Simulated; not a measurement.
The curium ion Cm13+, configuration [Xe] 4f14 5d10 6s1 6p4 (not the ground configuration).

Calculated with a radial shooting solver on a logarithmic mesh with Libxc functionals: scalar-relativistic Kohn-Sham, r2SCAN, spin-polarised, spherical densities, finite nucleus; open shells are filled with parallel spins first (spin-orbit coupling, left out, can overturn this in heavy ions); meta-GGA in the generalised Kohn-Sham scheme; Fermi nuclear charge, rms radius 5.8153 fm.

Energy parts (hartree):
part                       energy
total                 -31156.0883
kinetic                37295.4100
electron-nucleus      -78722.7100
Hartree                10771.8252
exchange-correlation    -500.6135

Orbitals (lengths in bohr, moments of r in powers of bohr):
orbital  occ.  eigenvalue (hartree)   <1/r>      <r^2>
1s up       1             -4743.691   132.6  0.0002317
1s down     1             -4743.677   132.6  0.0002317
2s up       1             -910.4224   31.31   0.003440
2s down     1             -910.4181   31.31   0.003440
2p up       3             -746.5028   25.51   0.003149
2p down     3             -746.4948   25.51   0.003149
3s up       1             -240.3627   11.51    0.02202
3s down     1             -240.3565   11.51    0.02202
3p up       3             -195.1689   9.889    0.02403
3p down     3             -195.1617   9.889    0.02403
3d up       5             -158.3313   9.116    0.02011
3d down     5             -158.3235   9.116    0.02011
4s up       1             -69.68438   5.034     0.1005
4s down     1             -69.66918   5.033     0.1005
4p up       3             -54.88160   4.387     0.1184
4p down     3             -54.86611   4.387     0.1184
4d up       5             -40.78439   3.960     0.1285
4d down     5             -40.76700   3.961     0.1285
4f up       7             -26.21752   3.621     0.1240
4f down     7             -26.20017   3.622     0.1240
5s up       1             -22.47059   2.319     0.4131
5s down     1             -22.43873   2.316     0.4134
5p up       3             -17.70222   2.011     0.5174
5p down     3             -17.67617   2.011     0.5157
5d up       5             -12.80043   1.726     0.6688
5d down     5             -12.75960   1.734     0.6605
6s up       1              -9.43397   1.146      1.539
6s down     0              -9.21143   1.157      1.527
6p up       3              -7.83440   1.007      1.937
6p down     1              -7.61597  0.9987      1.964

The highest occupied level is 6p down at -207.24 eV. The configuration is held as typed, so some empty levels lie below it. The electron density at the nucleus is 9.646e+06 e/bohr^3 (large components only). Spin moment in Bohr magnetons: 3. The density falls to 0.001 e/bohr^3 at r = 2.54 bohr. Summed over all electrons, <r^2> = 24.23 bohr^2, which gives a Langevin (diamagnetic) susceptibility term of -19.2 x 10^-6 cm^3/mol.

The run behind this took 0.21 s of wall time on one thread (processor not recorded).
